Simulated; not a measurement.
Reactions of `C=[C](F)[GeH3]`.

Gas-phase electronic energies from the program, PBE0-D4/def2-TZVP geometries. CCSD(T)/CBS is the MP2 limit (def2-TZVPP, def2-QZVPP) plus CCSD(T) − MP2 in def2-TZVPP, frozen cores. This one scheme is used for every species. DFT in def2-TZVPP. For Br, Ge outer-core shells are correlated without core-valence functions, which leaves a few kJ/mol of doubt a bond. Scalar relativity is left out up to krypton. Each species was taken in one conformer, which may not be the lowest.

| reaction | CCSD(T)/CBS(def2) (kJ/mol) |
| --- | --- |
| `C=[C](F)[GeH3]` + HBr → `C=[C]([GeH3])Br` + H–F | -37 |
| `C=[C](F)[GeH3]` + `O[SiH3]` → `C=C(F)[SiH2]O` + GeH₄ | -18 |
| `C=[C](F)[GeH3]` → `C=CF` + `[GeH2]` | ? |
| `C=[C](F)[GeH3]` + H₂S → `[SH][GeH3]` + `C=CF` | ? |
| `C=[C](F)[GeH3]` + `CO[SiH2]S` → `CO[SiH2][S][GeH3]` + `C=CF` | -71 |
| `C=[C](F)[GeH3]` → `F/C=[CH]/[GeH3]` | -11 |

Q: Fill in the missing values. (Estimate.)

A: the program gave: `C=[C](F)[GeH3]` → `C=CF` + `[GeH2]`: +152.9 kJ/mol; `C=[C](F)[GeH3]` + H₂S → `[SH][GeH3]` + `C=CF`: -58.5 kJ/mol.

Largest T1 diagnostic: 0.012, for `C=[C](F)[GeH3]`.

Wall times of runs on species here: PBE0-D4/def2-TZVP vibrational analysis (10 runs), 1.2 to 98 s each. They ran on 2 to 4 threads of AMD EPYC 7R13 or Arm Neoverse V1 (where recorded), plus one NVIDIA H100 GPU for one of the runs. Some shared hosts and GPUs; development build.
